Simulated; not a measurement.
Results of a calculation; reference values are marked as such.
Task: Coherent X-ray form factor from a spherical all-electron density. Level of theory: scalar-relativistic Kohn-Sham, LDA (Slater exchange, Perdew-Wang correlation), spin-polarised, spherical densities, point nucleus (a radial shooting solver on a logarithmic mesh with Libxc functionals).

| sin(theta)/lambda (1/angstrom) | f0 (electrons) |
|---|---|
| 0.05 | 82.127 |
| 0.1 | 79.714 |
| 0.15 | 76.264 |
| 0.2 | 72.335 |
| 0.25 | 68.348 |
| 0.3 | 64.529 |
| 0.4 | 57.637 |
| 0.5 | 51.691 |
| 0.6 | 46.582 |
| 0.8 | 38.481 |
| 1 | 32.336 |
| 1.25 | 26.271 |
| 1.5 | 21.627 |
| 2 | 16.062 |

The species is in the configuration that NIST lists as its ground one. Which atom or ion scatters so?

Result: The radon ion Rn3+, [Hg] 6p3. Extrapolating in s^2 from the first two rows gives f0(0) = 82.9, near the electron count 83; among species with that count, the fall with angle is slower the higher Z, and the table is that of Z = 86; from so few rows the species is fixed only to a neighbour or two.

Cost: the run behind this needed 0.35 s (wall time) on one thread (processor not recorded).
